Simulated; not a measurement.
Results of a calculation; reference values are marked as such.
Task: These are the eigenvalues of the occupied orbitals of an atom or ion with whole-number occupations (eV). Level of theory: scalar-relativistic Kohn-Sham, LDA (Slater exchange, Perdew-Zunger correlation), spin-polarised, spherical densities, finite nucleus; Fermi nuclear charge, rms radius of each element as measured or else 0.836 A^(1/3) + 0.57 fm (a radial shooting solver on a logarithmic mesh with Libxc functionals).

| orbital | eigenvalue |
|---|---|
| 1s up | -211845.7 |
| 1s down | -211845.7 |
| 2s up | -43934.25 |
| 2s down | -43934.23 |
| 2p up | -32113.63 |
| 2p down | -32113.61 |
| 3s up | -11889.58 |
| 3s down | -11889.56 |
| 3p up | -8752.962 |
| 3p down | -8752.943 |
| 3d up | -6989.499 |
| 3d down | -6989.481 |
| 4s up | -3468.224 |
| 4s down | -3468.199 |
| 4p up | -2455.019 |
| 4p down | -2454.993 |
| 4d up | -1785.761 |
| 4d down | -1785.734 |
| 4f up | -1183.067 |
| 4f down | -1183.041 |
| 5s up | -942.5456 |
| 5s down | -942.5014 |
| 5p up | -600.9502 |
| 5p down | -600.9044 |
| 5d up | -353.4299 |
| 5d down | -353.3742 |
| 6s up | -195.1656 |
| 6s down | -195.0545 |
| 5f up | -129.6356 |
| 5f down | -129.5635 |
| 6p up | -98.3661 |
| 6p down | -98.2326 |
| 6d up | -30.3490 |
| 6d down | -29.9529 |
| 7s up | -25.5988 |
| 7s down | -24.5398 |
| 7p up | -8.7867 |
| 7d up | -0.7954 |

Which element is it, and in what charge state? The configuration may be excited. Open shells, if any, are filled with parallel spins first.

Result: Z = 116, livermorium, charge 0: Lv in [Rn] 5f14 6d10 7s2 7p3 7d1. The list shows which subshells hold electrons but not how many an open one holds; the 1s level, -7785.2 hartree, gives Z - s = 124.8 by -(Z - s)^2/2, which with screening and relativity narrows Z to a few neighbours, and the depths of the outer levels then fix element, charge and occupations together.

Timing: the calculation behind this took 0.51 s (wall time) on one thread (processor not recorded).
